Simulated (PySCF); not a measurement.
Intended: IRb, singlet, at a GFN2-xTB geometry (such geometries of metal compounds can be far from the true shape) (core potentials on I, Rb), TPSS/def2-SVPD (PySCF).

The PySCF input:
```python
from pyscf import gto, scf, dft

mol = gto.Mole()
mol.atom = '''
    Rb   -0.000000   -0.000000   -1.915349
    I     0.000000    0.000000    1.337130
'''
mol.basis = 'def2-svpd'
mol.ecp = {'I': 'def2-svpd', 'Rb': 'def2-svpd'}
mol.charge = 0
mol.spin = 0
mol.verbose = 4
mol.build()

mf = dft.RKS(mol)
mf.xc = ',tpss'
mf.kernel()
```

It wrote (shortened):

```
PySCF version 2.14.0

[INPUT] verbose = 4
[INPUT] num. atoms = 2
[INPUT] num. electrons = 34
[INPUT] charge = 0
[INPUT] spin (= nelec alpha-beta = 2S) = 0
[INPUT] symmetry False subgroup None
[INPUT] Mole.unit = angstrom
[INPUT] Symbol           X                Y                Z      unit          X                Y                Z       unit  Magmom
[INPUT]  1 Rb     0.000000000000   0.000000000000  -1.915349000000 AA    0.000000000000   0.000000000000  -3.619485042960 Bohr   0.0
[INPUT]  2 I      0.000000000000   0.000000000000   1.337130000000 AA    0.000000000000   0.000000000000   2.526809492940 Bohr   0.0

nuclear repulsion = 36.6074223559937
number of shells = 24
number of NR pGTOs = 108
number of NR cGTOs = 62
basis = def2-svpd
ecp = {'I': 'def2-svpd', 'Rb': 'def2-svpd'}

******** <class 'pyscf.dft.rks.RKS'> ********
method = RKS
initial guess = minao
damping factor = 0
level_shift factor = 0
DIIS = <class 'pyscf.scf.diis.CDIIS'>
diis_start_cycle = 1
diis_space = 8
diis_damp = 0
SCF conv_tol = 1e-09
SCF conv_tol_grad = None
SCF max_cycles = 50
direct_scf = True
direct_scf_tol = 1e-13
XC library pyscf.dft.libxc version 7.1.2
    S. Lehtola, C. Steigemann, M. J. T. Oliveira, and M. A. L. Marques,  SoftwareX 7, 1–5 (2018)
XC functionals = ,tpss
    J. Tao, J. P. Perdew, V. N. Staroverov, and G. E. Scuseria,  Phys. Rev. Lett. 91, 146401 (2003)
    J. P. Perdew, J. Tao, V. N. Staroverov, and G. E. Scuseria,  J. Chem. Phys. 120, 6898 (2004)
radial grids:
    Treutler-Ahlrichs [JCP 102, 346 (1995); DOI:10.1063/1.469408] (M4) radial grids

becke partition: Becke, JCP 88, 2547 (1988); DOI:10.1063/1.454033
pruning grids: <function nwchem_prune>
grids dens level: 3
symmetrized grids: False
atomic radii adjust function: <function treutler_atomic_radii_adjust>
small_rho_cutoff = 0
Set gradient conv threshold to 3.16228e-05
Initial guess from minao.
tot grids = 43872
init E= -266.567484121728
  HOMO = -0.628003732946216  LUMO = -0.347130703927611  gap/eV = 7.64294
cycle= 1 E= -295.726199474346  delta_E= -29.2  |g|= 3.57  |ddm|= 7.65

WARN: HOMO 0.0612252572169783 == LUMO 0.0612257916910214

cycle= 2 E= -207.032644737141  delta_E= 88.7  |g|= 8.05  |ddm|= 33.5
  HOMO = -0.477500138859956  LUMO = -0.389496411963591  gap/eV = 2.39470
cycle= 3 E= -295.285799995717  delta_E= -88.3  |g|= 3.07  |ddm|= 33.6
  HOMO = -0.533629182229545  LUMO = -0.206761079946992  gap/eV = 8.89453
cycle= 4 E= -296.96667228583  delta_E= -1.68  |g|= 1.91  |ddm|= 2.65
  HOMO = 0.00502370193537133  LUMO = 0.00938342768350088  gap/eV = 0.11863
cycle= 5 E= -294.309422423581  delta_E= 2.66  |g|= 1.63  |ddm|= 5.46
  HOMO = -0.374308546447709  LUMO = -0.138014703559161  gap/eV = 6.42988
cycle= 6 E= -297.691763895245  delta_E= -3.38  |g|= 0.574  |ddm|= 4.78
  HOMO = -0.0877806106691719  LUMO = -0.0316702009306793  gap/eV = 1.52684
cycle= 7 E= -297.915019643456  delta_E= -0.223  |g|= 0.111  |ddm|= 1.44
  HOMO = -0.016124699515026  LUMO = -0.00456594721473547  gap/eV = 0.31453
cycle= 8 E= -297.832150402814  delta_E= 0.0829  |g|= 0.361  |ddm|= 1.12
  HOMO = -0.0191981732689886  LUMO = -0.00377291048267647  gap/eV = 0.41974
cycle= 9 E= -297.906477200795  delta_E= -0.0743  |g|= 0.151  |ddm|= 0.456
  HOMO = -0.0283903668642747  LUMO = -0.00711444267987993  gap/eV = 0.57895
cycle= 10 E= -297.92107583425  delta_E= -0.0146  |g|= 0.0469  |ddm|= 0.23
  HOMO = -0.0305920667188037  LUMO = -0.00647039319005405  gap/eV = 0.65638
cycle= 11 E= -297.922824489226  delta_E= -0.00175  |g|= 0.00971  |ddm|= 0.111
  HOMO = -0.0320946704341842  LUMO = -0.00606410487475273  gap/eV = 0.70833
cycle= 12 E= -297.922833673928  delta_E= -9.18e-06  |g|= 0.00901  |ddm|= 0.0477
  HOMO = -0.0313118192922953  LUMO = -0.00584729627858405  gap/eV = 0.69292
cycle= 13 E= -297.922886131045  delta_E= -5.25e-05  |g|= 0.00231  |ddm|= 0.016
  HOMO = -0.0310294350037031  LUMO = -0.00577501779759704  gap/eV = 0.68721
cycle= 14 E= -297.922889943162  delta_E= -3.81e-06  |g|= 0.000132  |ddm|= 0.0057
  HOMO = -0.0310246978285733  LUMO = -0.00577527294710212  gap/eV = 0.68707
cycle= 15 E= -297.922889953597  delta_E= -1.04e-08  |g|= 3.99e-05  |ddm|= 0.000244
  HOMO = -0.031020151970382  LUMO = -0.00577492345566988  gap/eV = 0.68696
cycle= 16 E= -297.92288995469  delta_E= -1.09e-09  |g|= 1.26e-05  |ddm|= 0.000157
  HOMO = -0.0310205978060679  LUMO = -0.00577413518806313  gap/eV = 0.68699
cycle= 17 E= -297.922889954812  delta_E= -1.22e-10  |g|= 1.07e-06  |ddm|= 3.81e-05
  HOMO = -0.0310212221108659  LUMO = -0.00577415879517851  gap/eV = 0.68701
Extra cycle  E= -297.922889954791  delta_E= 2.09e-11  |g|= 5.89e-06  |ddm|= 1.54e-05
converged SCF energy = -297.922889954791
```

### Question
Diagnose this run.

### Answer
A comma was put ahead of the name, which keeps the correlation part alone. The run ends without an error, but with the wrong result: -297.92289 Eh against -321.77044 Eh for the correct input (23.85 Eh). Signs: functional in use ,tpss in place of tpss. Mend: 'tpss'.
```diff
 mf = dft.RKS(mol)
-mf.xc = ',tpss'
+mf.xc = 'tpss'
 mf.kernel()
```
